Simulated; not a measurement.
Results of a calculation; reference values are marked as such.
Bk2+, configuration [Hg] 5f9 6p4 6f2 (not the ground configuration).

Code: a radial shooting solver on a logarithmic mesh with Libxc functionals. Model: scalar-relativistic Kohn-Sham, LDA (Slater exchange, Perdew-Wang correlation), spin-unpolarised, spherical densities, finite nucleus; Fermi nuclear charge, rms radius 5.82 fm (estimated from 0.836 A^(1/3) + 0.57 fm).

Energy parts (eV):
total: -871555.19
kinetic: 1047767.72
electron-nucleus: -2225147.97
Hartree: 319523.70
exchange-correlation: -13698.65

Orbitals (lengths in bohr, moments of r in powers of bohr; r(90%) holds 90 % of the orbital's charge):
1s: occ. 2; eigenvalue (eV) -131992.2; r(90%) 0.0235
2s: occ. 2; eigenvalue (eV) -25219.05; r(90%) 0.0828
2p: occ. 6; eigenvalue (eV) -20565.22; r(90%) 0.0819
3s: occ. 2; eigenvalue (eV) -6495.214; r(90%) 0.201
3p: occ. 6; eigenvalue (eV) -5219.057; r(90%) 0.213
3d: occ. 10; eigenvalue (eV) -4196.625; r(90%) 0.200
4s: occ. 2; eigenvalue (eV) -1724.715; r(90%) 0.420
4p: occ. 6; eigenvalue (eV) -1308.545; r(90%) 0.460
4d: occ. 10; eigenvalue (eV) -919.8077; r(90%) 0.487
4f: occ. 14; eigenvalue (eV) -518.8860; r(90%) 0.495
5s: occ. 2; eigenvalue (eV) -413.3223; r(90%) 0.847
5p: occ. 6; eigenvalue (eV) -280.8320; r(90%) 0.966
5d: occ. 10; eigenvalue (eV) -149.9886; r(90%) 1.15
6s: occ. 2; eigenvalue (eV) -82.7002; r(90%) 1.86
6p: occ. 4; eigenvalue (eV) -50.7610; r(90%) 2.30
5f: occ. 9; eigenvalue (eV) -31.7172; r(90%) 1.84
6d: occ. 0; eigenvalue (eV) -22.5008; r(90%) 3.38
7s: occ. 0; eigenvalue (eV) -22.0503; r(90%) 4.24
6f: occ. 2; eigenvalue (eV) -7.3694; r(90%) 7.25

The highest occupied level is 6f at -7.369 eV. The configuration is held as typed, so some empty levels lie below it. Summed over all electrons, <r^2> = 100.4 bohr^2, which gives a Langevin (diamagnetic) susceptibility term of -79.5 x 10^-6 cm^3/mol. The density falls to 0.001 e/bohr^3 at r = 5.58 bohr.

Time and hardware: the calculation behind this needed 0.27 s of wall time on one thread (processor not recorded).
